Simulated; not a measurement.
C2H3FSSi, SMILES `FC1[SiH2]C1=S` at its PBE0-D4/def2-TZVP geometry, where that method's forces vanish. The species carries charge 0 and has multiplicity 1.

```
atom    x (Å)    y (Å)    z (Å)
  F1  -2.0059  -0.6030  -0.2654
  C2  -0.8615   0.1098  -0.3172
 Si3   1.0186  -0.2973  -0.3318
  C4  -0.1413   0.5238   0.8691
  S5  -0.4464   0.5911   2.4440
  H6  -0.9063   0.8915  -1.0870
  H7   1.6049  -1.5681   0.1392
  H8   1.7380   0.3521  -1.4509
```

Question: For each bond, give half the difference of the two atoms' forces along it (eV/Å; positive pushes the atoms apart) under PBE-D4, r2SCAN-D4, B3LYP-D4, ωB97M-V in def2-TZVPP. (An estimate is asked.)

Answer: Computed: 
| bond | length (Å) | PBE-D4 | r2SCAN-D4 | B3LYP-D4 | ωB97M-V |
| --- | --- | --- | --- | --- | --- |
| F1–C2 | 1.349 | 0.49 | 0.33 | 0.42 | 0.32 |
| C2–Si3 | 1.924 | 0.10 | 0.03 | 0.04 | -0.09 |
| C2–C4 | 1.448 | -0.16 | -0.16 | -0.06 | 0.17 |
| C2–H6 | 1.098 | 0.05 | -0.08 | -0.21 | -0.20 |
| Si3–C4 | 1.861 | 0.09 | 0.04 | 0.08 | 0.08 |
| Si3–H7 | 1.477 | 0.02 | -0.05 | -0.13 | -0.13 |
| Si3–H8 | 1.480 | 0.00 | -0.06 | -0.11 | -0.12 |
| C4–S5 | 1.606 | 0.42 | 0.23 | 0.19 | -0.14 |

B3LYP here is the variant with VWN-RPA as its local correlation; programs differ in this.

Wall-clock times of runs on this molecule (8 atoms): PBE-D4/def2-TZVPP single point, 9.5 s; PBE0-D4/def2-TZVPP single point, 13 s; B3LYP-D4/def2-TZVPP single point, 18 s; B97M-V/def2-TZVPP single point, 25 s; PBE0-D4/def2-TZVP relaxation, 5.1 min; PBE0-D4/def2-TZVP vibrational analysis, 8.4 min. They ran on 2 threads of AMD EPYC. The hosts were shared, and the program was a development build.
